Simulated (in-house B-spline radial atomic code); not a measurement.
Checks on a self-consistent run for the fermium ion Fm⁸⁺, [Rn] 5f5 7s1. Level of theory: Dirac-Hartree-Fock, average of configuration, Fermi nucleus of rms radius 5.88517 fm; calculated with a B-spline radial code for spherical atoms.

```csv
orbital,q,ε (Eh),<1/r>,<r²>,small-component weight
1s1/2,2,-5261.70254,143.397,0.000205098,0.15514
2s1/2,2,-1027.30120,37.0043,0.00297557,0.037224
2p1/2,2,-992.92164,37,0.00201064,0.037445
2p3/2,4,-777.89799,25.1053,0.00316381,0.030472
3s1/2,2,-273.62877,13.3216,0.0193116,0.012943
3p1/2,2,-257.88332,13.2315,0.0172081,0.012914
3p3/2,4,-206.81599,10.0837,0.0232001,0.010877
3d3/2,4,-182.51694,9.96536,0.0172694,0.010731
3d5/2,6,-172.77573,9.38937,0.0188383,0.010246
4s1/2,2,-78.83300,5.70495,0.0879485,0.0048314
4p1/2,2,-71.49334,5.5964,0.0868509,0.0047336
4p3/2,4,-57.45734,4.54814,0.111646,0.0039987
4d3/2,4,-45.92149,4.36783,0.108786,0.003766
4d5/2,6,-43.41539,4.16525,0.116377,0.0035863
5s1/2,2,-22.88837,2.57597,0.359622,0.0016526
5p1/2,2,-19.74673,2.46804,0.38254,0.0015554
5p3/2,4,-16.07317,2.08367,0.484958,0.0012945
4f5/2,6,-28.21363,3.91392,0.105418,0.003218
4f7/2,8,-27.52671,3.83826,0.108914,0.0031437
5d3/2,4,-11.31211,1.87776,0.574257,0.0010886
5d5/2,6,-10.73911,1.8006,0.613288,0.0010277
6s1/2,2,-7.27504,1.18123,1.48088,0.00049897
6p1/2,2,-6.06903,1.10152,1.68046,0.00044701
6p3/2,4,-5.18814,0.945189,2.13246,0.00035814
5f5/2,2.1429,-5.52973,1.44195,0.91809,0.00069519
5f7/2,2.8571,-5.43164,1.41543,0.948114,0.00067497
7s1/2,1,-3.15467,0.59396,5.43704,0.0001671
```

Electron-electron repulsion V_ee = 11812.3717 hartree.

Q: What total energy follows from the eigenvalues?

A: The eigenvalues count the repulsion twice, so E = Σqε - V_ee = -23033.818 - 11812.372 = -34846.190 hartree; the run printed -34846.190.

Q: Does the Dirac virial theorem hold?

A: For a point nucleus E = -2c²Σq·w, with w the small-component weight. Here Σq·w = 0.92631 and c = 137.0360, so the ratio E/(-2c²Σq·w) is 1.001609; the finite nucleus accounts for the departure from 1.

Q: What diamagnetic shielding (Lamb formula) and susceptibility (Langevin formula) do the radii give?

A: σ = (α²/3)Σq<1/r> = 915.121/(3·137.036²) = 16244 ppm, and χ = -0.79199×10⁻⁶·Σq<r²> = -30.23×10⁻⁶ cm³/mol with Σq<r²> = 38.171 bohr². Both are non-relativistic formulas without the paramagnetism of open shells; for so heavy an element the full relativistic shielding is larger by tens of per cent and can be twice as large.

Cost: the calculation behind this took 1.6 s of wall time on one thread (processor not recorded).
